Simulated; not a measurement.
Results of a calculation; reference values are marked as such.
Bi4+, 79 electrons, occupied as [Kr] 4d10 4f14 5s2 5p5.5 5d10 6s1 6p0.5 (fractional occupations, a model configuration).

Code: a radial shooting solver on a logarithmic mesh with Libxc functionals. Model: Dirac Kohn-Sham, BLYP, spin-unpolarised, spherical densities, finite nucleus; open shells fill j = l - 1/2 first; Fermi nuclear charge, rms radius 5.5211 fm.

Energy parts (hartree):
total: -21570.9097
kinetic: 25196.5207
electron-nucleus: -54532.1906
Hartree: 8162.9270
exchange-correlation: -398.1669

Orbitals (lengths in bohr, moments of r in powers of bohr):
| orbital | occ. | eigenvalue (hartree) | <r^2> | <1/r> | <r> | small-component weight |
|---|---|---|---|---|---|---|
| 1s1/2 | 2 | -3326.037 | 0.0003464 | 103.2 | 0.01580 | 1.00e-01 |
| 2s1/2 | 2 | -598.4988 | 0.005189 | 25.57 | 0.06579 | 2.32e-02 |
| 2p1/2 | 2 | -575.4055 | 0.003643 | 25.54 | 0.05388 | 2.34e-02 |
| 2p3/2 | 4 | -490.1430 | 0.004822 | 20.24 | 0.06292 | 2.05e-02 |
| 3s1/2 | 2 | -145.7174 | 0.03361 | 9.375 | 0.1710 | 7.84e-03 |
| 3p1/2 | 2 | -135.2124 | 0.03049 | 9.290 | 0.1615 | 7.79e-03 |
| 3p3/2 | 4 | -116.1233 | 0.03680 | 7.903 | 0.1780 | 6.95e-03 |
| 3d3/2 | 4 | -98.79453 | 0.02801 | 7.804 | 0.1545 | 6.84e-03 |
| 3d5/2 | 6 | -94.74656 | 0.02972 | 7.498 | 0.1595 | 6.61e-03 |
| 4s1/2 | 2 | -34.72001 | 0.1606 | 3.987 | 0.3770 | 2.71e-03 |
| 4p1/2 | 2 | -30.13975 | 0.1625 | 3.879 | 0.3777 | 2.62e-03 |
| 4p3/2 | 4 | -25.43328 | 0.1933 | 3.399 | 0.4124 | 2.29e-03 |
| 4d3/2 | 4 | -17.95544 | 0.1999 | 3.205 | 0.4160 | 2.09e-03 |
| 4d5/2 | 6 | -17.07675 | 0.2104 | 3.097 | 0.4271 | 2.01e-03 |
| 5s1/2 | 2 | -7.41721 | 0.7699 | 1.675 | 0.8292 | 7.51e-04 |
| 4f5/2 | 6 | -7.37074 | 0.2286 | 2.768 | 0.4376 | 1.65e-03 |
| 4f7/2 | 8 | -7.16864 | 0.2349 | 2.727 | 0.4438 | 1.62e-03 |
| 5p1/2 | 2 | -5.81971 | 0.8738 | 1.556 | 0.8810 | 6.65e-04 |
| 5p3/2 | 3.5 | -4.89983 | 1.055 | 1.382 | 0.9679 | 5.63e-04 |
| 5d3/2 | 4 | -2.64272 | 1.574 | 1.119 | 1.172 | 3.84e-04 |
| 5d5/2 | 6 | -2.52500 | 1.673 | 1.081 | 1.209 | 3.63e-04 |
| 6s1/2 | 1 | -1.92278 | 4.175 | 0.6702 | 1.936 | 1.56e-04 |
| 6p1/2 | 0.5 | -1.52170 | 5.341 | 0.5873 | 2.188 | 1.22e-04 |
| 6p3/2 | 0 | -1.38340 | 6.311 | 0.5345 | 2.380 | 1.06e-04 |

The highest occupied level is 6p1/2 at -41.408 eV. Summed over all electrons, <r^2> = 37.50 bohr^2, which gives a Langevin (diamagnetic) susceptibility term of -29.7 x 10^-6 cm^3/mol. The density falls to 0.001 e/bohr^3 at r = 3.36 bohr.

The calculation behind this took 0.18 s of wall time on one thread (processor not recorded).
